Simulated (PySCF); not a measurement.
Screening by computed properties: pick the candidate that meets the target.

All species are isolated and taken at one optimised geometry, non-relativistic unless stated. Electronic properties by PySCF.

Dipoles, sizes and rotational constants follow the conformer. The torsions of the flexible species, by atom-mapped SMILES:
- `[CH3:1][CH2:2][c:3]1[cH:4][n:5]([CH3:6])[cH:7][p:8]1`: C1–C2–C3–C4 -87°
- `[CH3:1][O:2][CH2:3][P:4]=[C:5]=[O:6]`: C1–O2–C3–P4 -68°, O2–C3–P4–C5 -71°
- `[CH3:1][c:2]1[cH:3][p:4][c:5]([CH:6]=[O:7])[o:8]1`: P4–C5–C6–O7 0°
- `[CH3:1][c:2]1[o:3][cH:4][p:5][c:6]1[CH:7]=[O:8]`: P5–C6–C7–O8 180°
- `[CH3:1][C:2]([F:3])([F:4])[CH2:5][NH2:6]`: C1–C2–C5–N6 -54°, H–N6–C5–C2 179°, H–N6–C5–C2 -62°

(1) Wanted: HOMO–LUMO gap between 5.5 eV and 7 eV (B3LYP/def2-SVPD) and lowest triplet excitation (Tamm–Dancoff) above 2.6 eV (TDA B3LYP/def2-SVPD), at GFN2-xTB geometries. Which candidate meets both?
A. `CCc1cn(C)cp1`
B. `COCP=C=O`
C. `Fc1c[c+]1F`
D. `Cc1ocpc1C=O`
E. `C#CP1(=S)CC1`
F. `Cc1cpc(C=O)o1`

(2) Wanted: HOMO energy below -10 eV (B3LYP/def2-SVPD) and smallest rotational constant above 2 GHz (GFN2-xTB), at GFN2-xTB geometries. Which candidate meets both?
A. `Fc1c[c+]1F`
B. `CC(F)(F)CN`
C. `C#CP1(=S)CC1`
D. `CCc1cn(C)cp1`
E. `COCP=C=O`

(3) Wanted: electronic spatial extent ⟨r²⟩ about the centre of nuclear charge above 1100 bohr² (B3LYP/def2-SVPD) and lowest singlet excitation above 5 eV (TDDFT B3LYP/def2-SVPD), at GFN2-xTB geometries. Which candidate meets both?
A. `C#CP1(=S)CC1`
B. `CC(F)(F)CN`
C. `c1([c+](c1)F)F`
D. `Cc1cpc(C=O)o1`
E. `COCP=C=O`
F. `c1(ocpc1C=O)C`
G. `CCc1cn(C)cp1`

Results:

(1) A. Computed values:
```
      species  HOMO–LUMO gap  lowest triplet excitation (Tamm–Dancoff)
Cc1cpc(C=O)o1        4.31 eV                                   2.46 eV
     COCP=C=O        4.45 eV                                   2.64 eV
  Cc1ocpc1C=O        5.04 eV                                   3.27 eV
 C#CP1(=S)CC1        5.24 eV                                   3.94 eV
 CCc1cn(C)cp1        5.69 eV                                   3.63 eV
   Fc1c[c+]1F        8.64 eV                                   6.14 eV
```

(2) A. Computed values:
```csv
species,HOMO energy,smallest rotational constant
Fc1c[c+]1F,-17.06 eV,2.983 GHz
CC(F)(F)CN,-7.20 eV,2.676 GHz
COCP=C=O,-6.55 eV,1.541 GHz
C#CP1(=S)CC1,-6.31 eV,1.404 GHz
CCc1cn(C)cp1,-5.95 eV,0.960 GHz
```

(3) G. Computed values:
```csv
species,electronic spatial extent ⟨r²⟩ about the centre of nuclear charge,lowest singlet excitation
c1([c+](c1)F)F,345 bohr²,7.05 eV
CC(F)(F)CN,561 bohr²,6.34 eV
COCP=C=O,791 bohr²,2.98 eV
C#CP1(=S)CC1,864 bohr²,4.24 eV
c1(ocpc1C=O)C,1046 bohr²,3.81 eV
Cc1cpc(C=O)o1,1151 bohr²,3.28 eV
CCc1cn(C)cp1,1278 bohr²,5.32 eV
```

Timing: 7 timed runs behind this (TDDFT B3LYP/def2-SVPD; inputs of 6 to 18 atoms) took 6.7 s to 2.1 min of wall time each (median 22 s), on one thread (processor not recorded).
